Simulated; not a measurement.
Valence configurations of Pa I (all share [Rn]). All-electron calculation, scalar-relativistic Kohn-Sham, PBE, spin-polarised, spherical densities, finite nucleus; open shells are filled with parallel spins first (spin-orbit coupling, left out, can overturn this in heavy ions); Fermi nuclear charge, rms radius 5.6995 fm. Program: a radial shooting solver on a logarithmic mesh with Libxc functionals. Energies are relative to 5f2 6d1 7s2; eigenvalues in eV for spin up.

| valence | E (eV) | moment (Bohr magnetons) | e(5f) | e(6d) | e(7p) | e(7s) |
|---|---|---|---|---|---|---|
| 5f2 6d1 7s2 | 0.000 | 3 | -2.806 | -2.689 | - | -4.380 |
| 5f2 6d1.5 7s1.5 | 0.463 | 4 | -2.363 | -2.545 | - | -4.340 |
| 5f2 6d2 7s1 | 0.740 | 5 | -1.910 | -2.370 | - | -4.252 |
| 5f1 6d2 7s2 | 1.041 | 3 | -5.453 | -3.549 | - | -4.813 |
| 5f2 7s2 7p1 | 1.719 | 3 | -5.078 | - | -2.174 | -5.576 |
| 5f3 6d1 7s1 | 1.833 | 5 | -0.184 | -1.874 | - | -3.988 |
| 5f1 6d2 7s1 7p1 | 3.324 | 5 | -6.660 | -4.689 | -2.134 | -5.837 |
| 5f2 6d1 7p2 | 5.607 | 5 | -5.208 | -4.650 | -2.601 | - |
| 6d1.5 7s1.5 7p2 | 10.901 | 4 | - | -7.502 | -3.129 | -7.538 |
| 6d1 7s2 7p2 | 11.578 | 3 | - | -7.780 | -3.208 | -7.662 |

NIST lists [Rn] 5f2 6d1 7s2 as the ground configuration; this level of theory agrees among the configurations tried. The energies are those of spherical high-spin densities, not of single terms.

Run times: 10 timed runs behind this took 0.25 to 0.39 s of wall time each (median 0.26 s), on one thread (processor not recorded).
